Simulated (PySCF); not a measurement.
Debugging a PySCF script (CaC)

```python
from pyscf import gto, dft

mol = gto.M(
    atom='Ca 0 0 0; C 0 0 2.415',
    basis='crenbl',
    ecp={'Ca': 'crenbl', 'C': 'crenbl'},
    charge=0,
    spin=3,
    verbose=4,
)
mf = dft.UKS(mol, xc='mn15')
mf = mf.newton()
mf.kernel()
mf.dip_moment()
print('orbital energies (hartree):', [e[max(0, n-3):n+3].round(4) for e, n in zip(mf.mo_energy, mol.nelec)])
```

```bash
$ OMP_NUM_THREADS=1 python input.py
```

The log, shortened:

```
Traceback (most recent call last):
  File "input.py", line 3, in <module>
    mol = gto.M(
          ^^^^^^
  File "pyscf/gto/mole.py", line 119, in M
    mol.build(*args, **kwargs)
  File "pyscf/gto/mole.py", line 2604, in build
    self.nelec
  File "pyscf/gto/mole.py", line 2392, in nelec
    raise RuntimeError('Electron number %d and spin %d are not consistent\n'
RuntimeError: Electron number 14 and spin 3 are not consistent
Note mol.spin = 2S = Nalpha - Nbeta, not 2S+1
```

**Question.** Which setting is at fault, why, and what does a mended input give?

**Answer.** The spin (2S) (3): the number of electrons and the number of unpaired electrons must both be even or both be odd. With this edit
```diff
-     spin=3,
+     spin=2,
```
the run finishes: E(SCF) = -41.969917 Eh, 5 cycles, ⟨S²⟩ = 2.370, μz(SCF) = -6.10 D.

⟨S²⟩ = 2.37 against 2.00 for a pure state: the determinant is spin-contaminated. The bond length is a typed value, not an optimised one. No search for the lowest solution was made.
